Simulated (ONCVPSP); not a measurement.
# What the settings do to the ONCV potential of radium

Base potential:

| Property | Result |
| --- | --- |
| Element | Ra (Z = 88) |
| Generator | ONCVPSP 4.0.1 |
| Type | optimised norm-conserving Vanderbilt (ONCV) |
| Functional | PBE |
| Relativity | scalar-relativistic |
| Frozen core | [Xe] 4f14 5d10 |
| Valence charge | 10 |
| Reference configuration | 6s2 6p6 7s2 |
| Partial waves | 6s+7s: rc 2.80 bohr, ncon 4, nbas 7, qcut 4.2 1/bohr, 2 projectors; 6p: rc 2.65 bohr, ncon 4, nbas 6, qcut 5.6 1/bohr, 1 projector; d scattering state at 0.29 Ha: rc 2.25 bohr, ncon 5, nbas 8, qcut 3.7 1/bohr, local |
| Local potential | the d channel |
| Core correction | Teter function fitted to the true core (icmod 2), fcfact 0.2 |

In the d channel the program set the typed energies aside and used 0.050 Ha.

Cutoffs, loose and tight: the cutoffs (Ha) at which the residual kinetic energy of the hardest occupied pseudo-wave falls to 1 and 0.1 mHa per electron. They do not see the model core or the augmentation charge, which bear on the density cutoff. Test errors are all-electron minus pseudo excitation energies from the reference, over the configurations 6s2 6p6 7s1; 6s2 6p6 7s0; 6s2 6p6 7s1.5; 6s2 6p6 7s0 7p2. A dash means not determined; rows that change the core or the reference have their own tests.

For the base: The cutoffs count occupied waves only; projector 1 of the d channel, the hardest unoccupied one, needs 32 Ha at the loose tolerance.

```csv
change,outcome,"cutoff, loose","cutoff, tight",bound ghosts,GHOST(+) flags above zero,largest test error (meV)
base,"generated, projector energies reset by the program",9.0 Ha,11 Ha,none,s,+272
p: rc 1.98,failed: test_data: rc < rc(lloc) for l = 1. Not allowed.,–,–,–,–,–
p: rc 2.68,"generated, projector energies reset by the program",9.0 Ha,11 Ha,none,s,+272
p: rc 3.4,"generated, projector energies reset by the program",6.1 Ha,7.4 Ha,none,s,+324
p: rc 3.86,"generated, projector energies reset by the program",6.1 Ha,7.4 Ha,none,s,+343
```

(1) What comes out with this change to the base: p: rc 2.36?

(2) What comes out with this change to the base: p: rc 3.08?

Answers

(1) outcome: generated, projector energies reset by the program; cutoff, loose: 10 Ha; cutoff, tight: 13 Ha; bound ghosts: none; GHOST(+) flags above zero: s; largest test error (meV): +257.

(2) outcome: generated, projector energies reset by the program; cutoff, loose: 6.1 Ha; cutoff, tight: 8.3 Ha; bound ghosts: none; GHOST(+) flags above zero: s; largest test error (meV): +305.

Reading the sweep of the p radius (base included, trends over the rows without a ghost): The loose cutoff falls from 10 Ha at 2.36 to 6.1 Ha at 3.86 bohr. A larger radius leaves more room for a smooth pseudo-wave, so fewer plane waves are needed; a smaller one forces it to follow the all-electron wave where it bends sharply. The median size of the test errors (rows with all tests solved) is not monotonic: lowest 0.7 meV at 3.08 bohr, highest 2.3 meV at 3.86 bohr. The generation fails at 1.98 bohr.

Cost: 6 of the runs behind this (ONCVPSP) needed 5.3 to 5.9 s of wall time each (median 5.6 s), on one thread (processor not recorded).
